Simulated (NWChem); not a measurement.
Molecule: GaNH3Cl3; SMILES of its parts N.[Cl][Ga]([Cl])[Cl]

```xyz
8

Ga     0.0000     0.0000    -0.0417
Cl     0.1686    -2.1222     0.3455
Cl    -1.9222     0.9150     0.3455
Cl     1.7535     1.2071     0.3455
N      0.0000     0.0000    -2.1117
H      0.7901     0.5440    -2.4637
H     -0.8662     0.4123    -2.4637
H      0.0761    -0.9563    -2.4637
```
Atoms are numbered in this order, from 1.

Level: PBE0/def2-SVP (NWChem), optimised geometry, unscaled harmonic frequencies. 

List the harmonic frequencies with IR intensities, and the thermochemistry.


| frequency (cm⁻¹) | IR intensity (km/mol) |
|---|---|
| 113 | 8.2 |
| 113 | 8.2 |
| 125 | 0.0 |
| 130 | 0.5 |
| 130 | 0.5 |
| 154 | 28.0 |
| 367 | 9.7 |
| 403 | 7.2 |
| 435 | 66.4 |
| 435 | 66.4 |
| 659 | 57.5 |
| 659 | 57.5 |
| 1207 | 227.6 |
| 1612 | 25.0 |
| 1612 | 25.0 |
| 3481 | 30.7 |
| 3618 | 72.0 |
| 3618 | 72.0 |

| Item | Value |
|---|---|
| zero-point energy | 27.0 kcal/mol |
| thermal correction to the enthalpy at 298.15 K (with zero-point energy) | 32.8 kcal/mol |
| heat capacity Cv | 25.4 cal/(mol K) |
| entropy at 298.15 K and 1 atm (symmetry number 3) | 91.2 cal/(mol K) |
| dipole moment | 6.38 D |

Rigid rotor and harmonic oscillator.
